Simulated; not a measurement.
Stepwise reaction of `C[Si](C)(F)F` with water, as a gas-phase model of exchange steps in deposition or etching. ΔE in kJ/mol; ΔG adds harmonic PBE0-D4 terms to CCSD(T)/CBS, at 1 bar.

Program: an electronic-structure code. Geometries: PBE0-D4/def2-TZVP. ΔE: electronic, gas phase. CBS: MP2 limit from def2 TZ/QZ plus the TZ coupled-cluster correction, frozen cores. This one scheme is used for every species. Functionals use def2-TZVPP. B3LYP here is the variant with VWN-RPA as its local correlation; programs differ in this. One conformer a species, not always the lowest.

```tsv
step	reaction	PBE-D4	B3LYP-D4	ωB97M-V	CCSD(T)/CBS	ΔG(500 K)
1	`C[Si](C)(F)F` + H₂O → `C[Si](O)(F)F` + CH₄	-107.8	-119.3	-117.1	-115.0	-110.4
2	`C[Si](O)(F)F` + H₂O → `O[Si](O)(F)F` + CH₄	-92.5	-104.2	-102.2	-101.7	-92.6
```

Problem. By hand: ΔE of the 2 steps together at CCSD(T)/CBS.

Solution. (-115.0) + (-101.7) = -216.7 kJ/mol, or -108.3 kJ/mol a step.

In ΔE each step is higher than the one before. All are downhill at CCSD(T)/CBS. ΔG lies between -110.4 and -92.6 kJ/mol a step. PBE-D4 differs from CCSD(T)/CBS by 7.2 to 9.2 kJ/mol a step. Isolated molecules leave out the surface, adducts and barriers. Largest T1 diagnostic: 0.011.

Wall times of runs on species here (3 to 11 atoms): PBE-D4/def2-TZVPP single point (5 runs), 0.25 to 2.9 s each; CCSD(T)/def2-TZVPP single point (5 runs), 0.3 s to 2.7 min each. They ran on 2 to 4 threads of AMD EPYC 7B13 or Arm Neoverse V2 (where recorded). Some hosts were shared, so the times are rough. The program was a development build.
